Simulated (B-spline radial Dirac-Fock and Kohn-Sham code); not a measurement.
**Ds: input and output of one calculation**

ΔSCF core binding energies without Breit or QED terms, calculated with a radial atomic solver. Keys: rel is the Hamiltonian (dirac, or spin-free x2c and nr, where L3 and M5 stand for the whole 2p and 3d shells), method is hf or an exchange,correlation pair (spin-unpolarised, also for the hole states), nuc the nuclear model, radius_factor scales its radius, rmax is the box in bohr, h the logarithmic mesh step, order the B-spline order, points the quadrature points per cell, c_factor scales the speed of light, and damp, ndamp, maxit and tol steer the iteration. The run stops when the commutator error falls below 10·tol·max(1, Z/10), or the numerical noise floor, and the energy has settled to about 1e-8 Ha; the virial ratio is −V/T.

Input (task.json):

```json
{"items": [{"Z": 110, "q": 0, "cfg": [[1, 0, 2], [2, 0, 2], [2, 1, 6], [3, 0, 2], [3, 1, 6], [3, 2, 10], [4, 0, 2], [4, 1, 6], [4, 2, 10], [4, 3, 14], [5, 0, 2], [5, 1, 6], [5, 2, 10], [5, 3, 14], [6, 0, 2], [6, 1, 6], [6, 2, 9], [7, 0, 1]], "A": 282, "rrms": 6.0522, "do": "settings", "holes": ["K", "L3", "M5"],
  "settings": [{"rel": "dirac", "method": "hf", "nuc": "fermi", "radius_factor": 1.0, "rmax": 5.0, "h": 0.3, "order": 8, "points": 10, "c_factor": 1.0, "maxit": 95, "damp": 0.5, "ndamp": 3, "tol": 1e-08}]}]}
```

Command: `python xray2_run.py task.json out`

Ground-state iterations:

```
iter   energy (Ha)        error
   1   -45028.72488251  8.14e+00
   2   -45034.62683784  5.26e-01
   3   -45036.17157557  1.62e-01
   4   -45036.19774030  6.99e-02
   5   -45036.20158934  1.17e-02
   6   -45036.20185707  1.50e-03
   7   -45036.20186659  1.24e-04
   8   -45036.20186676  1.46e-05
   9   -45036.20186677  1.75e-06
  10   -45036.20186677  6.03e-07
```

The ground state converged in 10 iterations, with total energy -45036.20187 Ha, virial ratio 1.71574 and highest orbital energy -7.30 eV. ΔSCF binding energies: K (1s) 183099.3 eV, L3 (2p3/2) 26196.1 eV, M5 (3d5/2) 5889.9 eV.

Task: One setting is unsound. Which, and why?

Result: rmax squeezes the outer orbitals. With the default settings (Dirac Hartree-Fock): The ground state converged in 10 iterations, with total energy -45036.29638 Ha, virial ratio 1.71575 and highest orbital energy -9.01 eV. ΔSCF binding energies: K (1s) 183100.9 eV, L3 (2p3/2) 26197.7 eV, M5 (3d5/2) 5891.4 eV.
